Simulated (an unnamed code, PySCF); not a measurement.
C$_{2}$H$_{5}$BrGeO$_{2}$, singlet, at a GFN2-xTB geometry. Base run: CASSCF(6,4)/STO-3G in PySCF.

Here is a job for PySCF.
```python
from pyscf import gto, scf, mcscf
import numpy

mol = gto.Mole()
mol.atom = '''
    C    -2.698637    0.008478   -0.631259
    C    -1.711044   -0.789041   -0.988007
    Ge    0.159636   -0.539887   -0.411631
    O     1.321626   -0.212663   -1.687449
    O     0.779207   -1.977877    0.324652
    Br    0.277990    1.200862    1.097713
    H    -2.541942    0.864480    0.009047
    H    -3.712910   -0.163452   -0.957922
    H    -1.873884   -1.648329   -1.620820
    H     1.253800    0.598622   -2.185492
    H     1.688349   -2.197415    0.125385
'''
mol.basis = 'sto-3g'
mol.charge = 0
mol.spin = 0
mol.verbose = 4
mol.build()

mf = scf.RHF(mol)
mf.kernel()
mc = mcscf.CASSCF(mf, 4, 6)
mc.fix_spin_(ss=0.0)
mc.kernel()
occ = numpy.linalg.eigvalsh(mc.fcisolver.make_rdm1(mc.ci, mc.ncas, mc.nelecas))[::-1]
ss = mc.fcisolver.spin_square(mc.ci, mc.ncas, mc.nelecas)[0]
print('natural occupations', occ.round(4), ' <S^2>', round(ss, 4))
```

Programs used: unnamed code, PySCF; a row that names a program was run with it.

Each row names what was changed in the base input (with any setting that the change needs).

```csv
change,ΔE vs base (kcal/mol),natural occupations,<S^2> of the state,outcome
base,0.000,2.00 2.00 1.89 0.11,0.00,converged
solver = newton,-0.214,2.00 2.00 1.89 0.11,0.00,converged
"active space = 2 electrons, 3 orbitals",18.61,1.98 0.02 0.00,0.00,converged
"active space = 8 electrons, 7 orbitals",-,-,-,not converged
code = unnamed,-0.201,-,-,converged
"active space = 2 electrons, 2 orbitals",[?],[?],0.00,converged
conv_tol = 1e-5,26.63,2.00 2.00 2.00 0.00,0.00,converged
state_average = 2 states,[?],-,-,converged
orbitals = fixed (CASCI),26.63,2.00 2.00 2.00 0.00,0.00,converged
"active space = 10 electrons, 9 orbitals",-28.89,1.99 1.99 1.98 1.97 1.89 0.11 0.04 0.02 0.02,0.00,converged
"code = unnamed; correction = SC-NEVPT2, all electrons",[?],-,-,converged
```

Question: Fill in the missing entries.

Answer: 
- active space = 2 electrons, 2 orbitals, ΔE vs base (kcal/mol): 0.63
- active space = 2 electrons, 2 orbitals, natural occupations: 1.89 0.11
- state_average = 2 states, ΔE vs base (kcal/mol): 3.10
- code = unnamed; correction = SC-NEVPT2, all electrons, ΔE vs base (kcal/mol): -119.2

Active orbitals are taken around the Fermi level unless the row says otherwise; CASSCF can end in different local minima, and two programs can end on different orbitals. State-averaged rows give the lowest state.
